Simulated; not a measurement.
## Competing steps

Reactants: C₂H₈BN ([CH3][B]([CH3])[NH2]) (brackets give SMILES or just the links). Saddle points were found for several chosen steps; others may exist. Gas-phase electronic energies, without zero-point energy, by CCSD(T) at an estimated basis limit (MP2 extrapolated from triple and quadruple zeta, plus CCSD(T) − MP2 in triple zeta); the program, def2-TZVPP and QZVPP, frozen cores, on PBE0-D4/def2-TZVP structures. Extrapolation: Hartree–Fock as exp(−7.88 √X), correlation as X^−2.97. No counterpoise correction.

(1) Rank the steps by the energy of their saddle points, lowest first, and give each saddle's height above the lowest. (An estimate is asked for; the value comes from the calculation.)
A. 1,2-elimination, to C₂H₅B ([CH2][B][CH3]) + NH₃, still joined by a dative B–N bond (breaks or loosens B–N, C–H; forms H–N)
B. 1,2-elimination, to CH₄BN ([CH3][B][NH]) + CH₄ (breaks or loosens B–C, H–N; forms C–H)

(2) Does the lowest of these saddles lead to the lowest end structure (the products still in contact)? (A judgement: the text doesn't fix the answer.)

The T1 diagnostic stays at or below 0.013.

For scale, one of the runs: CCSD(T)/def2-TZVPP, 236 basis functions, launched by `dft run in.yaml --threads 4 --pin off --events-out ev --progress --plain --max-ram 9574MiB`. The run took 98 s on 4 CPU threads of an Intel Xeon (shared host), with 4.5 GiB of host memory at its peak.

## Answers

(1) The calculation gives: A (0.0 kJ/mol), B (10.4 kJ/mol). Heights count from the lowest.

The lowest of these saddles lies at 326.6 kJ/mol relative to the reactant.

(2) The calculation gives: No: the step over a higher saddle ends lower. Relative to the reactant, the ends lie at 206.8 (C₂H₅B ([CH2][B][CH3]) + NH₃); 122.8 (CH₄BN ([CH3][B][NH]) + CH₄) kJ/mol.
